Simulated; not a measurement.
```yaml
crystal:
  periodic: [false, false, false]
  atoms:
    - {symbol: O, position_ang: [-0.600488, 0.503650, -1.179476]}
    - {symbol: Sn, position_ang: [0.362751, -0.717029, 0.013264]}
    - {symbol: F, position_ang: [1.538036, 0.454527, 0.990770]}
    - {symbol: Cl, position_ang: [-1.177454, -1.598338, 1.521811]}
    - {symbol: H, position_ang: [-0.072945, 1.283391, -1.387768]}
basis:
  gaussian: {orbitals: def2-mTZVP, fitting: {mean_field: cc-pVTZ-jkfit}}
magnetization: {spin_polarized: true, initial_magnetization: 1}
hamiltonian: {xc: {name: B3LYP}}
accuracy: high
output: {forces: true}
```

```sh
$ dft run in.yaml --threads 4 --pin off --events-out ev --progress --plain --max-ram 10444MiB
```

Problem. How does the program answer? (Estimate.)

Solution. The program gave: The input was rejected before any iteration.
```
Functional definition: B3LYP
Error: <dir> the basis set cc-pVTZ-JKFIT has no functions for Sn
```

B3LYP here is the variant with VWN-RPA as its local correlation; programs differ in this.
